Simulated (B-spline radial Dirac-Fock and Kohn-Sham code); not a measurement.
## Cross section and asymmetry of the 5p3/2 subshell of Th

System: the Th atom, configuration [Rn] 5f1 6d1 7s2 (an excited configuration). The computed 5p3/2 threshold is 193.2 eV; without correlation, outer thresholds are uncertain by 1 to 2 eV. With an open shell the threshold is an average over the terms of the final ion.

Input file task.json (cfg lists n, l and occupation; rrms is the nuclear radius in fm):

```json
{"items": [{
  "Z": 90,
  "q": 0,
  "cfg": [[1, 0, 2], [2, 0, 2], [2, 1, 6], [3, 0, 2], [3, 1, 6], [3, 2, 10], [4, 0, 2], [4, 1, 6], [4, 2, 10], [4, 3, 14], [5, 0, 2], [5, 1, 6], [5, 2, 10], [5, 3, 1], [6, 0, 2], [6, 1, 6], [6, 2, 1], [7, 0, 2]],
  "A": 232,
  "rrms": 5.7848,
  "do": ["binding", "quiet", "photo", "scan"],
  "hv": [21.22, 37.9, 80, 119.0, 400, 800, 1620.0, 4610.0, 4630.0, 6000, 9500.0, 15000, 21400.0, 30700.0, 59318.2, 80000]
}]}
```

Run with: `python xray_run.py task.json out`

The computed values come from a radial finite-basis atomic code: Dirac-Hartree-Slater photoionisation with all multipoles and Dirac-Fock thresholds. Interchannel coupling and autoionising resonances are not included, so magnitudes near threshold are approximate.

Question: How do σ and β run from threshold to 400 eV kinetic energy?

Answer: The cross section shows no minimum in this range. It is largest at the lowest energy, 0.427 Mb. β ranges from -0.52 (at 66.9 eV) to 0.58.

| kinetic energy (eV) | σ (Mb) | β |
| --- | --- | --- |
| 1.5 | 0.427 | 0.03 |
| 1.9 | 0.423 | 0.03 |
| 2.3 | 0.419 | 0.02 |
| 2.9 | 0.414 | 0.02 |
| 3.7 | 0.409 | 0.01 |
| 4.6 | 0.404 | -0.01 |
| 5.7 | 0.398 | -0.03 |
| 7.2 | 0.391 | -0.05 |
| 9.0 | 0.384 | -0.09 |
| 11.2 | 0.377 | -0.13 |
| 14.0 | 0.370 | -0.18 |
| 17.5 | 0.361 | -0.23 |
| 21.9 | 0.349 | -0.30 |
| 27.4 | 0.334 | -0.36 |
| 34.2 | 0.315 | -0.42 |
| 42.8 | 0.296 | -0.47 |
| 53.5 | 0.276 | -0.51 |
| 66.9 | 0.257 | -0.52 |
| 83.7 | 0.238 | -0.49 |
| 104.7 | 0.217 | -0.43 |
| 130.9 | 0.198 | -0.32 |
| 163.6 | 0.178 | -0.17 |
| 204.6 | 0.159 | 0.00 |
| 255.8 | 0.139 | 0.19 |
| 319.9 | 0.120 | 0.39 |
| 400.0 | 0.102 | 0.58 |
